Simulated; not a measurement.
All-electron atom: Pr+ in [Kr] 4d10 4f5 5p6 6s1 (not the ground configuration). All-electron calculation, scalar-relativistic Kohn-Sham, BLYP, spin-polarised, spherical densities, finite nucleus; open shells are filled with parallel spins first (spin-orbit coupling, left out, can overturn this in heavy ions); Fermi nuclear charge, rms radius 4.8919 fm. Program: a radial shooting solver on a logarithmic mesh with Libxc functionals.

Unscreened Slater integrals over Kohn-Sham orbitals (eV). They are taken over the spin-up orbitals. Empty in this configuration: 5s.

| integral | value |
|---|---|
| F0(4f,4f) | 20.299 |
| F2(4f,4f) | 8.9200 |
| F4(4f,4f) | 5.4675 |
| F6(4f,4f) | 3.8987 |
| F0(4f,6s) | 7.8584 |
| G3(4f,6s) | 0.53936 |
| F0(4f,5p) | 15.516 |
| F2(4f,5p) | 6.0671 |
| G2(4f,5p) | 4.0171 |
| G4(4f,5p) | 2.9181 |
| F0(4f,4d) | 25.177 |
| F2(4f,4d) | 11.183 |
| F4(4f,4d) | 6.9657 |
| G1(4f,4d) | 13.052 |
| G3(4f,4d) | 8.0277 |
| G5(4f,4d) | 5.6300 |
| F0(4f,5s) | 17.257 |
| G3(4f,5s) | 4.1703 |
| F0(6s,6s) | 6.1859 |
| F0(6s,5p) | 7.6230 |
| G1(6s,5p) | 0.63829 |
| F0(6s,4d) | 8.1606 |
| G2(6s,4d) | 0.22630 |
| F0(6s,5s) | 7.7559 |
| G0(6s,5s) | 0.34860 |
| F0(5p,5p) | 13.860 |
| F2(5p,5p) | 7.4568 |
| F0(5p,4d) | 17.375 |
| F2(5p,4d) | 4.8690 |
| G1(5p,4d) | 1.3941 |
| G3(5p,4d) | 1.3455 |
| F0(5p,5s) | 14.858 |
| G1(5p,5s) | 9.9064 |
| F0(4d,4d) | 33.415 |
| F2(4d,4d) | 16.977 |
| F4(4d,4d) | 11.332 |
| F0(4d,5s) | 19.796 |
| G2(4d,5s) | 2.1964 |
| F0(5s,5s) | 16.172 |

Derived for the open shells (J is the average intra-shell exchange parameter used in DFT+U). 4f: F4/F2 = 0.613, F6/F2 = 0.437, J = (286 F2 + 195 F4 + 250 F6)/6435 = 0.7136 eV.

The run behind this took 0.26 s on one thread (processor not recorded).
